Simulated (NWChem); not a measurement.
```
            SMILES         formula       geometry optimised at
-  ---------------  --------------  --------------------------
A      [SH][Ge][I]  GeHSI, singlet               PBE0/def2-SVP
B  N[Si@]1(C=NC1)C        C3H8N2Si               PBE0/def2-SVP
C           PB(P)C          CH7BP2  B3LYP/6-31G* (spherical d)
D    CC#C[SiH](N)N        C3H8N2Si               PBE0/def2-SVP
```

**Question.** Rank by dipole moment, lowest first, as NWChem gives it at B3LYP/def2-SVP; def2 core potentials past Kr. Flexible species stand in one conformer each, which need not be the lowest.

**Answer.** D (1.09 D), C (1.64 D), A (2.45 D), B (3.23 D)
